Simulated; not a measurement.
Reaction (ligand exchange at a Ga–C bond): `[OH][GaH][CH]=S` + HBr → `[OH][GaH][Br]` + `C=S`

Program: an electronic-structure code. Geometries: PBE0-D4/def2-TZVP. ΔE: electronic, gas phase. CBS: MP2 limit from def2 TZ/QZ plus the TZ coupled-cluster correction, frozen cores. This one scheme is used for every species. Functionals use def2-TZVPP. B3LYP here is the variant with VWN-RPA as its local correlation; programs differ in this. For Br, Ga outer-core shells are correlated without core-valence functions, which leaves a few kJ/mol of doubt a bond. Scalar relativity is left out up to krypton. One conformer a species, not always the lowest.

`[OH][GaH][CH]=S`:

```xyz
7

O    -0.540   -1.676   -0.727
Ga    0.495   -0.316   -0.202
C    -0.528    1.162    0.610
S     0.216    2.497    1.123
H    -0.071   -2.410   -1.129
H     2.041   -0.345   -0.394
H    -1.613    1.088    0.718
```

HBr:

Cartesian coordinates in Å:
```
Br -0.188 -0.189 0.658
H 0.188 0.189 -0.658
```

`[OH][GaH][Br]`:

Cartesian coordinates in Å:
```
O 0.722 -1.169 0.177
Ga -0.497 0.118 0.168
Br 0.114 2.043 -0.912
H 1.534 -0.932 -0.278
H -1.873 -0.060 0.845
```

`C=S`:

```xyz
4

C     0.060    0.091    0.006
S    -0.824   -1.239   -0.084
H     0.945    0.159    0.641
H    -0.182    0.989   -0.563
```

CCSD(T)/CBS gives -137.4 kJ/mol.

Another level gave -139.6 kJ/mol. Which?
A. B3LYP-D4/def2-TZVPP
B. RPA@PBE/def2-TZVPP
C. PBE-QIDH/def2-TZVPP
D. BHLYP/def2-TZVPP

A. B3LYP-D4 -139.6, RPA@PBE/def2-TZVPP -131.4, PBE-QIDH -145.4, BHLYP -150.5 kJ/mol.

Largest T1 diagnostic among the species: 0.016.

From r2SCAN to r2SCAN0 (25 % exact exchange), in def2-TZVPP and without D4, ΔE moves by −4.2 kJ/mol. In def2-TZVPP, CCSD(T) changes the Hartree–Fock value by +24.4 kJ/mol (the triples alone add +2.6 kJ/mol) and MP2 changes it by +22.1 kJ/mol.

CCSD(T)/CBS has its own doubt, a few kJ/mol and more with outer-core shells, so smaller differences from it don't rank the levels.

Wall-clock times of runs on species here (2 to 7 atoms): PBE0-D4/def2-TZVPP single point (4 runs), 0.5 to 4.9 s each; B3LYP-D4/def2-TZVPP single point (4 runs), 0.55 to 6 s each; PBE0-D4/def2-TZVP relaxation (4 runs), 2.5 to 59 s each; CCSD(T)/def2-TZVPP single point (4 runs), 0.89 to 82 s each; PBE0-D4/def2-TZVP vibrational analysis (4 runs), 3.5 s to 2 min each. They ran on 2 threads of various AMD EPYC, Arm Neoverse and Intel Xeon processors (where recorded). Some hosts were shared, and the program was a development build.
